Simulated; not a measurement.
Reactions of C3H6OSe, SMILES `COC=C[SeH]`.

Program: an electronic-structure code. Geometries: PBE0-D4/def2-TZVP. ΔE: electronic, gas phase. CCSD(T)/CBS is the MP2 limit (def2-TZVPP, def2-QZVPP) plus CCSD(T) − MP2 in def2-TZVPP, frozen cores. This one scheme is used for every species. Double bonds are as drawn, so ΔE can hold a change between cis and trans. For Se outer-core shells are correlated without core-valence functions, which leaves a few kJ/mol of doubt a bond. Scalar relativity is left out up to krypton. Each species was taken in one conformer, which may not be the lowest.

Question: Order these by ΔE at CCSD(T)/CBS, lowest first. (Estimate.)
A. `CO/C=C\[SeH]` + `F[SiH2]F` → `F[SiH](F)[SeH]` + `C=COC`
B. `CO/C=C\[SeH]` + `N[SiH3]` → `N[SiH2][SeH]` + `C=COC`
C. `CO/C=C\[SeH]` + `[AlH3]` → `[AlH2][SeH]` + `C=COC`

Answer: C (-183.7 kJ/mol), B (-124.0 kJ/mol), A (-112.1 kJ/mol).

Largest T1 diagnostic: 0.012, for `C=COC`.

Wall-clock times of runs on species here: CCSD(T)/def2-TZVPP single point (8 runs), 0.85 s to 2.6 min each. They ran on 2 to 4 threads of various Arm Neoverse and Intel Xeon processors (where recorded). Some shared hosts; development build.
